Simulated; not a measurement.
Basis-set extrapolation for CH5BO2S, SMILES `BSC(O)O` (PBE0-D4/def2-TZVP geometry, frozen core). Multiplicity 1, RHF reference.

```json
{"": "HF", "def2-TZVPP": "-612.824806", "def2-QZVPP": "-612.845965"}
{"": "MP2 correlation", "def2-TZVPP": "-0.927482", "def2-QZVPP": "-1.000112"}
{"": "CCSD(T) correlation", "def2-TZVPP": "-1.003983", "def2-QZVPP": "not run"}
```

Energies in hartree. Use E(X) = E(∞) + A·exp(−7.88·√X) for Hartree–Fock and E(X) = E(∞) + B·X^(−2.97) for correlation, with X = 3 and 4, and add CCSD(T) minus MP2 of the smaller set to the MP2 limit.

Problem. What is the CCSD(T) energy at the basis-set limit?

Solution. HF limit: -612.845965 + (-0.021159) × 0.13774 = -612.84888. MP2 limit: -1.000112 + (-0.072630) × 0.74074 = -1.05391. Higher-order term: -1.003983 − (-0.927482) = -0.07650. Total: -613.97929 hartree, 395.1 kJ/mol below CCSD(T)/def2-TZVPP.

Wall times of runs on this molecule (10 atoms): PBE0-D4/def2-TZVPP single point, 2.6 s; CCSD(T)/def2-TZVPP single point, 2 min. They ran on 4 threads of Arm Neoverse V1. The hosts were shared with other jobs. The program was a development build.
